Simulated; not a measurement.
Ideal-gas functions of C₂H₃BFN (`F/C=C1/BN1`) at 298.15 K and 1 bar, from a frequency run at PBE0-D4/def2-TZVP.

Molar mass 70.86 g/mol, point group Cs (symmetry number 1), electronic degeneracy 1, moments of inertia 25.706, 145.933, 171.64 u Å². Harmonic wavenumbers (cm⁻¹, unscaled): 185, 203, 375, 504, 548, 747, 815, 829, 886, 1013, 1037, 1145, 1319, 1420, 1850, 2776, 3256, 3669.

Use S(trans) = R[1.5 ln M + 2.5 ln T − 1.1517]; rotational temperatures θ = 24.2544 K / I; S(rot) = R[ln(√π/σ · √(T³/θAθBθC)) + 1.5]; for each mode x = 1.438777 ν̃/T, S = R[x/(eˣ − 1) − ln(1 − e⁻ˣ)] and H = RT x/(eˣ − 1); 1 cm⁻¹ = 0.0119627 kJ/mol; R = 8.31446 J/(mol·K).

Problem. By hand: the entropy, in J/(mol·K).

Solution. Translation 162.0. Rotation: θ = 0.9435, 0.1662, 0.1413 K, giving 104.1. Vibration, mode by mode: 9.53, 8.81, 4.43, 2.71, 2.29, 1.07, 0.82, 0.77, 0.62, 0.37, 0.34, 0.22, 0.11, 0.07, 0.01, 0.00, 0.00, 0.00, in all 32.2. Electronic 0.0. Sum 298.3 J/(mol·K).

Problem. By hand: H − E and G − E in kJ/mol, counted from the electronic energy.

Solution. Zero-point energy ½ × 22577 × 0.0119627 = 135.0; thermal vibration 6.0; translation, rotation and pV give 4 RT = 9.9. H − E = 150.9 kJ/mol, and G − E = 150.9 − 298.15 × 298.3/1000 = 62.0 kJ/mol.

Vibration gives 11 % of the entropy.

Wall times of runs on this molecule (8 atoms): PBE0-D4/def2-TZVP relaxation, 31 s; PBE0-D4/def2-TZVP vibrational analysis, 95 s. They ran on 2 threads of Intel Xeon Platinum 8488C. The hosts were shared, and the program was a development build.
